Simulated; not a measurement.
Reactions of C2H4FNOSi (`O[SiH]1CN=C1F`).

Gas-phase electronic energies from the program, PBE0-D4/def2-TZVP geometries. CBS: MP2 limit from def2 TZ/QZ plus the TZ coupled-cluster correction, frozen cores. This one scheme is used for every species, atoms too. For atomizations the MP2-based limit and the directly extrapolated one differ by several kJ/mol either way, and by 10 to 25 for some Ge, Se and Sn compounds, so smaller differences from it don't rank the levels. DFT in def2-TZVPP. No spin–orbit coupling; open shells (•) take unrestricted orbitals. Spin–orbit coupling would lower the free atoms: a little for C, F, O, Si. One conformer a species, not always the lowest.

```tsv
reaction	B2PLYP (kcal/mol)	CCSD(T)/CBS(def2) (kcal/mol)
`O[SiH]1CN=C1F` → `C[SiH](F)N=C=O`	-82.8	-77.2
`O[SiH]1CN=C1F` → `CO[SiH](F)C#N`	-62.4	-60.9
`O[SiH]1CN=C1F` → `OC(F)=C=N[SiH3]`	46.0	51.0
`O[SiH]1CN=C1F` → `FC1([SiH3])N=CO1`	51.7	52.3
`O[SiH]1CN=C1F` → `N#COC(F)[SiH3]`	45.4	49.4
`O[SiH]1CN=C1F` → 2 C• + F• + 4 H• + N• + O• + Si•	946.1	956.5
```

Largest T1 diagnostic: 0.015, for `FC1([SiH3])N=CO1`.

Wall times of runs on species here (10 atoms): PBE0-D4/def2-TZVPP single point (6 runs), 1.3 to 3.4 s each; CCSD(T)/def2-TZVPP single point (6 runs), 60 s to 4 min each. They ran on 4 threads of various AMD EPYC and Arm Neoverse processors. The hosts were shared, and the program was a development build.
